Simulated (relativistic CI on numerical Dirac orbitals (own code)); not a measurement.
# Mt⁹⁺: sensitivity of the levels to the model

Base calculation: Dirac-Coulomb-Breit CI, KLI orbitals optimised for each configuration, QED by a radiative potential, unscaled Slater integrals.

Configurations in the expansion (outside the closed core [Xe] 4f14 5d10): 5f¹⁴6s²6p⁶, 5f¹⁴6s²6p⁵6d, 5f¹³6s²6p⁶6d, 5f¹⁴6s²6p⁵6f, 5f¹³6s²6p⁶7s, 5f¹⁴6s²6p⁵7s, 5f¹⁴6s6p⁶6d, 5f¹³6s²6p⁶5g, 5f¹⁴6s²6p⁵6g, 5f¹³6s²6p⁶7p, 5f¹⁴6s²6p⁵7p, 5f¹⁴6s6p⁶6f, 5f¹³6s²6p⁶6f, 5f¹³6s²6p⁶7d, 5f¹⁴6s²6p⁵7d, 5f¹³6s²6p⁶8s, 5f¹⁴6s²6p⁵8s, 5f¹⁴6s6p⁶6g, 5f¹⁴6p⁶6d², 5f¹⁴6p⁵6d³, 5f¹³6p⁶6d³, 5f¹⁴6p⁵6d²6f, 5f¹³6p⁶6d²7s, 5f¹⁴6p⁵6d²7s. Double excitations out of closed p, d and f shells are left out; levels of such configurations are missing from the list, as are those of other unlisted configurations, and high levels can miss mixing partners. Some configurations lack a partner that the ground configuration has and come out too high, among them 5f¹³6s²6p⁶5g, 5f¹⁴6s²6p⁵6g, 5f¹³6s²6p⁶7p, 5f¹⁴6s²6p⁵7p, 5f¹³6s²6p⁶6f.

The lowest level and the first level of each name with at least 55 % of one term (blank where a level has no safe partner in the second run):

```csv
Level,Base (cm⁻¹),Shift (cm⁻¹)
5f¹⁴6s²6p⁶ ¹S0,0,0
5f¹⁴6s²6p⁵6d ³P°0,336642,+482
5f¹⁴6s²6p⁵6d ³P°1,347233,+474
5f¹⁴6s²6p⁵6d ³F°3,357577,+482
5f¹⁴6s²6p⁵6d ³D°2,360731,+477
5f¹⁴6s²6p⁵6d ³F°4,377216,+417
5f¹⁴6s²6p⁵6d ³D°3,398069,+424
5f¹³6s²6p⁶6d ³P°2,439325,-395
5f¹³6s²6p⁶6d ³H°6,474862,-464
5f¹³6s²6p⁶6d ³P°1,475873,-490
5f¹³6s²6p⁶6d ³H°4,483046,-501
5f¹⁴6s²6p⁵7s ³P°2,483964,-509
5f¹³6s²6p⁶6d ³G°5,487306,-463
5f¹⁴6s²6p⁵7s ¹P°1,488203,-511
5f¹³6s²6p⁶6d ³G°3,497604,-531
5f¹³6s²6p⁶6d ³P°0,504860,-593
5f¹³6s²6p⁶6d ³D°1,512776,-545
5f¹³6s²6p⁶6d ¹P°1,519955,-387
5f¹³6s²6p⁶7s ³F°4,582862,-1431
5f¹³6s²6p⁶7s ³F°2,621751,-1555
5f¹⁴6s²6p⁵6d ³F°2,666517,+646
5f¹⁴6s²6p⁵7p ³D3,666554,+150
```

At this charge transitions that keep the count of f electrons are usually good to a few per cent. Levels and lines within the n = 5 or 6 shells can be off by up to 10 % or somewhat more, and those that change n by about 2 %, since core polarisation is missing. Levels that differ in their count of f electrons can be misplaced by several ten thousand cm⁻¹, since the correlation energy of f electrons is missing or only estimated; rates across such gaps can be off by orders of magnitude.

One thing was changed in a second run, which moved the levels as shown. Which?
A. configuration mixing switched off
B. Breit term removed
C. QED terms removed

C. QED terms removed. QED shifts follow the density of s (and p1/2) electrons at the nucleus, so configurations move by their count of such electrons; where none moves, the smaller shifts of p3/2 electrons and of j = l + 1/2 against j = l − 1/2 set the pattern.

LS names give the leading component of a level, which can be under half, so a name can repeat, a term be missing and a line seem to break the LS rules.

Run times: of two timed runs behind this, the shorter took 2.9 s of wall time and the longer 3.4 s, on one thread of Arm Neoverse V2. The hosts were shared with other jobs.
